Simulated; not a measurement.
The numbers below are computed, except where a source is named.
Species: the dysprosium ion Dy+. Configuration: [Kr] 4d10 4f10 5s1.5 5p6 6s1.5 (fractional occupations, a model configuration). Code: a radial shooting solver on a logarithmic mesh with Libxc functionals. Model: Dirac Kohn-Sham, revPBE, spin-unpolarised, spherical densities, finite nucleus; open shells fill j = l - 1/2 first; Fermi nuclear charge, rms radius 5.2218 fm.

Radial electron density D(r) = 4 pi r^2 rho(r):

```
   r/bohr * D(r) (the largest magnitude, 114, reaches the edge; | marks zero)
0.0007612 |*
 0.001032 | *
 0.001398 |   *
  0.00191 |     *
 0.002589 |         *
 0.003508 |              *
 0.004755 |                    *
 0.006444 |                            *
 0.008804 |                                    *
  0.01193 |                                          *
  0.01617 |                                           *
  0.02192 |                                        *
   0.0297 |                                      *
  0.04025 |                                           *
  0.05499 |                                                     *
  0.07453 |                                                      *
    0.101 |                                            *
   0.1369 |                                            *
   0.1855 |                                                 *
   0.2535 |                                   *
   0.3435 |                     *
   0.4655 |                         *
   0.6309 |                    *
   0.8551 |          *
    1.168 |     *
    1.583 |  *
    2.146 |*
    2.908 *
    3.941 *
    5.384 *
    7.297 *
    9.889 *
```

D(r) has 4 maxima, at r = 0.0147, 0.0651, 0.181, 0.496 bohr, and minima at 0.0283, 0.119, 0.355 bohr, inside which lie 2.01, 11.14, 29.52 electrons.

Cost: the calculation behind this needed 0.16 s of wall time on one thread of AMD EPYC 7R43. The host was shared, so the time is rough.
